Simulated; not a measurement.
`F/C=C/C(F)(F)F` → `F/C=C/F` + `F[C]F` at 298.15 K and 1 bar (difluorocarbene loss).

Computed with an electronic-structure code on PBE0-D4/def2-TZVP structures; ΔE is electronic, products minus reactants. CCSD(T)/CBS is the MP2 limit (def2-TZVPP, def2-QZVPP) plus CCSD(T) − MP2 in def2-TZVPP, frozen cores. This one scheme is used for every species. Double bonds are as drawn, so ΔE can hold a change between cis and trans.

| species | CCSD(T)/CBS energy (Eh) | H − E (kJ/mol) | S (J/(mol·K)) |
| --- | --- | --- | --- |
| `F/C=C/C(F)(F)F` | -514.50049 | 150.9 | 337.5 |
| `F/C=C/F` | -276.83639 | 109.9 | 267.4 |
| `F[C]F` | -237.54028 | 28.9 | 240.6 |

H − E and S are ideal-gas, rigid-rotor, harmonic terms from PBE0-D4/def2-TZVP. 1 Eh = 2625.50 kJ/mol, R = 8.31446 J/(mol·K).

**Question.** By hand: ΔE, ΔH, ΔS and ΔG.

**Answer.** ΔE = (-276.83639) + (-237.54028) − (-514.50049) = 0.12382 Eh = 325.1 kJ/mol. Δ(H − E) = 109.9 + 28.9 − 150.9 = -12.1, so ΔH = 313.0 kJ/mol. ΔS = 267.4 + 240.6 − 337.5 = 170.5 J/(mol·K). ΔG = 313.0 − 298.15 × (170.5)/1000 = 262.2 kJ/mol.

**Question.** By hand: the equilibrium constant, and the temperature at which ΔG would vanish if ΔH and ΔS stayed fixed.

**Answer.** log₁₀ K = −ΔG/(RT ln 10) = -45.9. ΔG = 0 at ΔH/ΔS = 1836 K.

The number of gas molecules changes by +1, which sets the sign of ΔS. A doubt of 5 kJ/mol in ΔE shifts log₁₀ K by 0.9 here. These are equilibria of isolated gas molecules and say nothing of rates. Largest T1 diagnostic: 0.017 (customary marks: 0.02 for closed shells, 0.045 for open ones).

Wall-clock times of runs on species here (3 to 9 atoms): PBE0-D4/def2-TZVPP single point (3 runs), 0.65 to 5.5 s each on 2 to 4 threads; PBE0-D4/def2-TZVP vibrational analysis (3 runs), 4.8 to 76 s each on 2 to 4 threads, plus one NVIDIA H100 GPU for one of the runs. They ran on AMD EPYC 7R13 or Intel Xeon Platinum 8488C (where recorded). Some hosts and some GPUs were shared with other jobs. The program was a development build.
